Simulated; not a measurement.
Species: the gadolinium ion Gd2+. Configuration: [Xe] 4f7 5d1. Method: Dirac Kohn-Sham, LDA (Slater exchange, Perdew-Wang correlation), spin-unpolarised, spherical densities, point nucleus; open shells fill j = l - 1/2 first; computed with a radial shooting solver on a logarithmic mesh with Libxc functionals.

Radial electron density D(r) = 4 pi r^2 rho(r):

r (bohr)  D(r) (e/bohr)
0.003947          32.48
0.005265          45.67
0.007078          61.21
0.009517          76.02
0.01269           85.60
0.01707           86.84
0.02294           80.77
0.0306            77.21
0.04114           87.28
0.05531           106.9
0.07378           111.6
0.09919           93.64
0.1334            86.14
0.1779            99.18
0.2391            84.00
0.3215            47.17
0.4288            45.16
0.5765            47.40
0.7751            27.68
1.034             14.62
1.39              9.857
1.869             4.955
2.492             1.532
3.351            0.3047
4.505           0.04627
6.009          0.004361
8.079         0.0001364

D(r) has 4 maxima, at r = 0.0153, 0.0676, 0.188, 0.515 bohr, and minima at 0.0294, 0.124, 0.371 bohr, inside which lie 2.01, 11.21, 29.36 electrons.

The run behind this took 0.19 s of wall time on one thread (processor not recorded).
